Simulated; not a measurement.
Reactions of C2H7NOSi (`CN(C)[Si]O`).

Computed with an electronic-structure code on PBE0-D4/def2-TZVP structures; ΔE is electronic, products minus reactants. CBS: MP2 limit from def2 TZ/QZ plus the TZ coupled-cluster correction, frozen cores. This one scheme is used for every species, atoms too. Functionals use def2-TZVPP. No spin–orbit coupling; open shells (•) take unrestricted orbitals. Spin–orbit coupling would lower the free atoms: a little for C, O, Si. One conformer a species, not always the lowest.

| reaction | ωB97M-V (kJ/mol) | r2SCAN-D4 (kJ/mol) | CCSD(T)/CBS(def2) (kJ/mol) |
| --- | --- | --- | --- |
| `CN(C)[Si]O` + H–F → `CN(C)[Si]F` + H₂O | -53 | -52 | -51 |
| `CN(C)[Si]O` → 2 C• + 7 H• + N• + O• + Si• | 4590 | 4556 | 4568 |
| `CN(C)[Si]O` + CH₃OH → `CO[Si]O` + `CNC` | -45 | -41 | -41 |
| `CN(C)[Si]O` → `C/C(O)=N\[SiH3]` | 58 | 37 | 58 |
| `CN(C)[Si]O` + NH₃ → `CN(C)[Si]N` + H₂O | 39 | 38 | 35 |
| `CN(C)[Si]O` + H₂S → `O[Si]S` + `CNC` | 14 | 12 | 16 |

Largest T1 diagnostic: 0.015, for `O[Si]S`.

Wall-clock times of runs on species here: PBE0-D4/def2-TZVP vibrational analysis (11 runs), 0.8 s to 3.4 min each. They ran on 2 to 4 threads of various AMD EPYC, Arm Neoverse and Intel Xeon processors (where recorded). Some shared hosts; development build.
